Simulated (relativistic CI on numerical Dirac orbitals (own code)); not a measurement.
Energy levels of Lr LXV

Method of calculation: Dirac-Coulomb-Breit CI, separate exchange-only KLI orbitals for each configuration, model QED (radiative potential, 1s self-energy scaled to tabulated hydrogen-like ionisation energies), unscaled Slater integrals (own radial code, finite nucleus).

Configuration list (outside the closed core [Ar] 3d10): 4s²4p⁶4d³, 4s²4p⁶4d²4f, 4s²4p⁵4d⁴, 4s4p⁶4d⁴, 4s4p⁶4d³4f, 4s²4p⁶4d4f5s, 4s²4p⁶4d²5s, 4s²4p⁶4d²5p, 4s²4p⁶4d²5d, 4s²4p⁵4d³5s, 4s²4p⁶4d4f², 4s²4p⁶4f³, 4s4p⁶4d4f³, 4s²4p⁶4f²5s, 4s²4p⁶4f²5p, 4s²4p⁶4d5s², 4s²4p⁶4f5s², 4s4p⁶4d4f5s², 4s²4p⁶5s²5p. Double excitations out of closed p, d and f shells are left out; levels of such configurations are missing from the list, as are those of other unlisted configurations, and high levels can miss mixing partners. These lack a partner that the ground configuration has and come out too high: 4s²4p⁶4d²5d, 4s²4p⁵4d³5s.

The lowest level is 4s²4p⁶4d³ ²D3/2, with 43 % of that term; Hund's rules for 4s²4p⁶4d³ give ⁴F with J = 3/2, of which the calculation keeps J, while another term leads.

| No. | Configuration | Term | J | E (eV) | % | Lifetime (s) | jj configuration (%) |
| --- | --- | --- | --- | --- | --- | --- | --- |
| 1 | 4s²4p⁶4d³ | ²D | 3/2 | 0.000 | 43 |  | 4d3/2^3 (100) |
| 2 | 4s²4p⁶4d³ | ⁴F | 5/2 | 99.312 | 78 | 9.24e-08 | 4d3/2^2 4d5/2 (100) |
| 3 | 4s²4p⁶4d³ | ⁴P | 3/2 | 102.668 | 38 | 1.19e-07 | 4d3/2^2 4d5/2 (100) |
| 4 | 4s²4p⁶4d³ | ²H | 9/2 | 106.243 | 50 |  | 4d3/2^2 4d5/2 (100) |
| 5 | 4s²4p⁶4d³ | ⁴P | 1/2 | 106.279 | 55 | 3.22e-07 | 4d3/2^2 4d5/2 (100) |
| 6 | 4s²4p⁶4d³ | ²G | 7/2 | 106.505 | 51 | 5.29e-05 | 4d3/2^2 4d5/2 (99) |
| 7 | 4s²4p⁶4d³ | ²D | 5/2 | 122.011 | 53 | 1.52e-06 | 4d3/2^2 4d5/2 (99) |
| 8 | 4s²4p⁶4d³ | ⁴F | 7/2 | 204.103 | 73 | 5.58e-08 | 4d3/2 4d5/2^2 (100) |
| 9 | 4s²4p⁶4d³ | ⁴F | 9/2 | 207.825 | 47 | 9.39e-08 | 4d3/2 4d5/2^2 (100) |
| 10 | 4s²4p⁶4d³ | ⁴P | 3/2 | 210.082 | 40 | 5.20e-08 | 4d3/2 4d5/2^2 (100) |
| 11 | 4s²4p⁶4d³ | ²P | 1/2 | 212.144 | 55 | 7.61e-08 | 4d3/2 4d5/2^2 (100) |
| 12 | 4s²4p⁶4d³ | ⁴P | 5/2 | 212.283 | 49 | 8.76e-08 | 4d3/2 4d5/2^2 (99) |
| 13 | 4s²4p⁶4d³ | ²H | 11/2 | 214.082 | 100 | 2.50e-07 | 4d3/2 4d5/2^2 (100) |
| 14 | 4s²4p⁶4d³ | ²F | 7/2 | 219.054 | 73 | 1.98e-07 | 4d3/2 4d5/2^2 (100) |
| 15 | 4s²4p⁶4d³ | ²F | 5/2 | 219.276 | 46 | 1.51e-07 | 4d3/2 4d5/2^2 (99) |
| 16 | 4s²4p⁶4d³ | ²D | 3/2 | 232.059 | 85 | 1.23e-07 | 4d3/2 4d5/2^2 (99) |
| 17 | 4s²4p⁵4d⁴ | ²P° | 3/2 | 274.821 | 20 | 3.00e-11 | 4p3/2^3 4d3/2^4 (98) |
| 18 | 4s²4p⁶4d³ | ²G | 9/2 | 312.522 | 46 | 5.02e-08 | 4d5/2^3 (100) |
| 19 | 4s²4p⁶4d³ | ²P | 3/2 | 320.486 | 46 | 4.88e-08 | 4d5/2^3 (99) |
| 20 | 4s²4p⁶4d³ | ²D | 5/2 | 326.680 | 56 | 4.50e-08 | 4d5/2^3 (99) |
| 21 | 4s²4p⁵4d⁴ | ⁴D° | 5/2 | 368.414 | 29 | 3.29e-11 | 4p3/2^3 4d3/2^3 4d5/2 (98) |
| 22 | 4s²4p⁵4d⁴ | ⁴P° | 1/2 | 374.368 | 27 | 1.93e-11 | 4p3/2^3 4d3/2^3 4d5/2 (99) |
| 23 | 4s²4p⁵4d⁴ | ²D° | 3/2 | 375.299 | 26 | 3.78e-11 | 4p3/2^3 4d3/2^3 4d5/2 (99) |
| 24 | 4s²4p⁵4d⁴ | ²F° | 7/2 | 375.378 | 25 | 3.76e-11 | 4p3/2^3 4d3/2^3 4d5/2 (98) |
| 25 | 4s²4p⁵4d⁴ | ⁴F° | 9/2 | 375.650 | 27 | 4.00e-11 | 4p3/2^3 4d3/2^3 4d5/2 (98) |
| 26 | 4s²4p⁵4d⁴ | ²H° | 11/2 | 379.093 | 30 | 8.20e-11 | 4p3/2^3 4d3/2^3 4d5/2 (99) |
| 27 | 4s²4p⁵4d⁴ | ²G° | 7/2 | 380.877 | 21 | 2.42e-11 | 4p3/2^3 4d3/2^3 4d5/2 (97) |
| 28 | 4s²4p⁵4d⁴ | ²F° | 5/2 | 384.133 | 24 | 2.33e-11 | 4p3/2^3 4d3/2^3 4d5/2 (97) |
| 29 | 4s²4p⁵4d⁴ | ⁴D° | 3/2 | 387.782 | 21 | 2.23e-11 | 4p3/2^3 4d3/2^3 4d5/2 (96) |
| 30 | 4s²4p⁵4d⁴ | ⁴D° | 5/2 | 389.356 | 22 | 1.54e-11 | 4p3/2^3 4d3/2^3 4d5/2 (96) |
| 31 | 4s²4p⁵4d⁴ | ²G° | 9/2 | 391.580 | 32 | 7.29e-11 | 4p3/2^3 4d3/2^3 4d5/2 (99) |
| 32 | 4s²4p⁵4d⁴ | ²F° | 7/2 | 393.856 | 25 | 4.46e-11 | 4p3/2^3 4d3/2^3 4d5/2 (98) |
| 33 | 4s²4p⁵4d⁴ | ²F° | 5/2 | 394.505 | 26 | 2.19e-12 | 4p3/2^3 4d3/2^3 4d5/2 (71) |
| 34 | 4s²4p⁵4d⁴ | ²D° | 3/2 | 400.278 | 27 | 1.34e-12 | 4p3/2^3 4d3/2^3 4d5/2 (65) |
| 35 | 4s²4p⁵4d⁴ | ⁴D° | 1/2 | 401.140 | 25 | 9.31e-13 | 4p3/2^3 4d3/2^3 4d5/2 (64) |
| 36 | 4s²4p⁶4d²4f | ⁴H° | 7/2 | 415.136 | 44 | 1.54e-10 | 4d3/2^2 4f5/2 (98) |
| 37 | 4s²4p⁶4d²4f | ⁴I° | 9/2 | 416.294 | 56 | 1.29e-10 | 4d3/2^2 4f5/2 (99) |
| 38 | 4s²4p⁶4d²4f | ²P° | 1/2 | 435.195 | 30 | 2.99e-13 | 4d3/2^2 4f5/2 (64) |
| 39 | 4s²4p⁶4d²4f | ²F° | 5/2 | 437.492 | 41 | 1.28e-10 | 4d3/2^2 4f5/2 (97) |
| 40 | 4s²4p⁶4d²4f | ²F° | 7/2 | 454.205 | 23 | 5.30e-12 | 4d3/2^2 4f7/2 (82) |
| 41 | 4s²4p⁶4d²4f | ⁴F° | 5/2 | 456.850 | 20 | 3.68e-12 | 4d3/2^2 4f7/2 (79) |
| 42 | 4s²4p⁶4d²4f | ⁴I° | 11/2 | 458.065 | 27 | 6.29e-12 | 4d3/2^2 4f7/2 (85) |
| 43 | 4s²4p⁶4d²4f | ⁴P° | 3/2 | 458.135 | 21 | 2.53e-12 | 4d3/2^2 4f7/2 (75) |
| 44 | 4s²4p⁶4d²4f | ⁴H° | 9/2 | 458.604 | 28 | 6.44e-12 | 4d3/2^2 4f7/2 (83) |
| 45 | 4s²4p⁶4d²4f | ²D° | 3/2 | 464.991 | 27 | 1.33e-13 | 4d3/2^2 4f5/2 (63) |
| 46 | 4s²4p⁵4d⁴ | ⁶D° | 7/2 | 469.190 | 27 | 1.54e-11 | 4p3/2^3 4d3/2^2 4d5/2^2 (89) |
| 47 | 4s²4p⁶4d²4f | ²F° | 5/2 | 470.005 | 28 | 1.11e-13 | 4d3/2^2 4f5/2 (68) |
| 48 | 4s²4p⁵4d⁴ | ⁶D° | 9/2 | 470.360 | 26 | 5.26e-11 | 4p3/2^3 4d3/2^2 4d5/2^2 (97) |
| 49 | 4s²4p⁵4d⁴ | ⁴P° | 1/2 | 473.903 | 33 | 5.18e-11 | 4p3/2^3 4d3/2^2 4d5/2^2 (99) |
| 50 | 4s²4p⁶4d²4f | ²F° | 7/2 | 474.757 | 23 | 8.73e-12 | 4d3/2^2 4f7/2 (64) |
| 51 | 4s²4p⁵4d⁴ | ⁴G° | 11/2 | 475.234 | 34 | 4.72e-11 | 4p3/2^3 4d3/2^2 4d5/2^2 (98) |
| 52 | 4s²4p⁵4d⁴ | ⁴F° | 3/2 | 476.009 | 29 | 1.02e-11 | 4p3/2^3 4d3/2^2 4d5/2^2 (92) |
| 53 | 4s²4p⁵4d⁴ | ⁶P° | 5/2 | 476.646 | 23 | 2.79e-11 | 4p3/2^3 4d3/2^2 4d5/2^2 (98) |
| 54 | 4s²4p⁵4d⁴ | ⁴I° | 13/2 | 478.637 | 45 | 5.96e-11 | 4p3/2^3 4d3/2^2 4d5/2^2 (99) |
| 55 | 4s²4p⁵4d⁴ | ²G° | 7/2 | 479.733 | 22 | 1.57e-11 | 4p3/2^3 4d3/2^2 4d5/2^2 (93) |
| 56 | 4s²4p⁵4d⁴ | ⁴G° | 11/2 | 480.604 | 30 | 9.34e-11 | 4p3/2^3 4d3/2^2 4d5/2^2 (98) |
| 57 | 4s²4p⁵4d⁴ | ²K° | 15/2 | 481.578 | 56 | 1.87e-04 | 4p3/2^3 4d3/2^2 4d5/2^2 (100) |
| 58 | 4s²4p⁵4d⁴ | ²G° | 9/2 | 481.619 | 31 | 3.59e-11 | 4p3/2^3 4d3/2^2 4d5/2^2 (97) |
| 59 | 4s²4p⁵4d⁴ | ⁴F° | 7/2 | 481.888 | 26 | 1.08e-11 | 4p3/2^3 4d3/2^2 4d5/2^2 (95) |
| 60 | 4s²4p⁵4d⁴ | ⁴F° | 5/2 | 482.588 | 22 | 2.70e-11 | 4p3/2^3 4d3/2^2 4d5/2^2 (98) |
| 61 | 4s²4p⁵4d⁴ | ⁴P° | 3/2 | 484.587 | 24 | 8.28e-12 | 4p3/2^3 4d3/2^2 4d5/2^2 (92) |
| 62 | 4s²4p⁵4d⁴ | ²H° | 9/2 | 484.687 | 39 | 1.41e-11 | 4p3/2^3 4d3/2^2 4d5/2^2 (95) |
| 63 | 4s²4p⁵4d⁴ | ²F° | 5/2 | 485.658 | 25 | 9.56e-12 | 4p3/2^3 4d3/2^2 4d5/2^2 (93) |
| 64 | 4s²4p⁵4d⁴ | ²I° | 13/2 | 488.527 | 56 | 9.60e-11 | 4p3/2^3 4d3/2^2 4d5/2^2 (99) |
| 65 | 4s²4p⁵4d⁴ | ⁴D° | 7/2 | 488.862 | 24 | 3.06e-12 | 4p3/2^3 4d3/2^2 4d5/2^2 (81) |
| 66 | 4s²4p⁵4d⁴ | ²F° | 5/2 | 489.336 | 25 | 2.62e-12 | 4p3/2^3 4d3/2^2 4d5/2^2 (88) |
| 67 | 4s²4p⁵4d⁴ | ⁴G° | 9/2 | 489.552 | 32 | 4.58e-12 | 4p3/2^3 4d3/2^2 4d5/2^2 (89) |
| 68 | 4s²4p⁵4d⁴ | ²H° | 11/2 | 489.913 | 47 | 4.21e-12 | 4p3/2^3 4d3/2^2 4d5/2^2 (88) |
| 69 | 4s²4p⁵4d⁴ | ²D° | 3/2 | 491.852 | 42 | 6.50e-12 | 4p3/2^3 4d3/2^2 4d5/2^2 (96) |
| 70 | 4s²4p⁵4d⁴ | ⁴G° | 7/2 | 494.521 | 28 | 2.11e-12 | 4p3/2^3 4d3/2^2 4d5/2^2 (73) |

Energies count from the lowest computed level; ° marks odd parity; lifetimes are radiative, by E1, M1, E2, M2, E3 decay to levels of this space only; some are left blank where a channel outside the calculation adds to the decay or the decay crosses a small, uncertain gap. Filled j subshells are mostly left out of the jj labels.

The mean weight of the leading LS term, summed over parents, in these 70 levels is 37 %, and that of the leading jj configuration (from the same eigenvectors) 92 %, so jj coupling describes them better and the LS labels are nominal.

At this charge energies of transitions that change n are usually good to better than 1 %, and those within a shell (Δn = 0) to a few per cent.

LS names give the leading component of a level, which can be under half, so a name can repeat, a term be missing and a line seem to break the LS rules.

Cost: the run behind this needed 2.7 s (wall time) on one thread of Arm Neoverse N1. The host was shared, so the time is rough.
